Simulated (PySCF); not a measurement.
This PySCF input asks for the NMR shieldings of `C[Se][C@H](F)[SiH2]CF`, C3H8F2SeSi; the geometry comes from GFN2-xTB.

```python
import basis_set_exchange as bse
import numpy as np
from pyscf import gto, dft
from pyscf.prop import nmr

atoms = """
C     2.933447    0.586327   -0.353420
Se    1.154404    0.419700   -1.143061
C     0.313635   -0.529924    0.368893
F     1.013831   -1.696527    0.583143
Si   -1.535032   -0.961951    0.028591
C    -2.386531    0.676386   -0.487418
F    -3.728929    0.452481   -0.710107
H     3.590195    0.996023   -1.116293
H     2.889014    1.254675    0.504444
H     3.273226   -0.403030   -0.056834
H     0.475063    0.083285    1.263206
H    -1.589048   -1.936609   -1.058903
H    -2.097626   -1.468734    1.281879
H    -2.329577    1.452524    0.281867
H    -1.980484    1.083363   -1.419210
"""
names = dict.fromkeys(["C", "Se", "F", "Si", "H"], "pcSseg-1")
basis = {el: gto.basis.parse(bse.get_basis(n, elements=[el], fmt="nwchem")) for el, n in names.items()}
mol = gto.M(atom=atoms, basis=basis, charge=0, verbose=0)
mf = dft.RKS(mol, xc="PBE0")
mf.grids.level = 2
mf.grids.alignment = dft.numint.BLKSIZE   # the property module wants whole blocks of grid points
mf.conv_tol = 1e-9
mf.kernel()

calc = nmr.RKS(mf)   # GIAO
C = mf.mo_coeff
Co = C[:, mf.mo_occ > 0]
resp = mf.gen_response(singlet=True, hermi=2)
def vind(x):   # induced exchange potential for any number of trial vectors
    d = np.einsum("pi,xij,qj->xpq", C, 2 * x.reshape(-1, C.shape[1], Co.shape[1]), Co, optimize=True)
    return np.einsum("xpq,pi,qj->xij", resp(d - d.transpose(0, 2, 1)), C, Co, optimize=True).ravel()
mo1, _ = nmr.rhf.solve_mo1(calc, with_cphf=vind)
sigma = calc.kernel(mo1)
for i, s in enumerate(sigma):   # ppm
    print("%2d %-2s %9.2f" % (i, mol.atom_pure_symbol(i), np.trace(s) / 3))
```

**Question.** What does it print?

**Answer.** 
```
 0 C     172.52
 1 Se   1505.91
 2 C      88.93
 3 F     407.53
 4 Si    397.26
 5 C     110.71
 6 F     477.92
 7 H      29.90
 8 H      29.43
 9 H      28.91
10 H      25.48
11 H      27.20
12 H      27.03
13 H      26.83
14 H      26.74
```

These numbers come from an equivalent density-fitted implementation of the same equations, which agrees with the script to about 0.01 ppm for H and up to a few tenths of a ppm for heavy atoms, so last digits may differ.

Relativistic effects, spin–orbit coupling among them, are left out; they matter for Se and for the light atoms bonded to it.

Size and cost of the density-fitted run: 190 basis functions, 66 s wall time on 1 thread of an Arm Neoverse N1, shared host; peak memory 0.9 GiB.
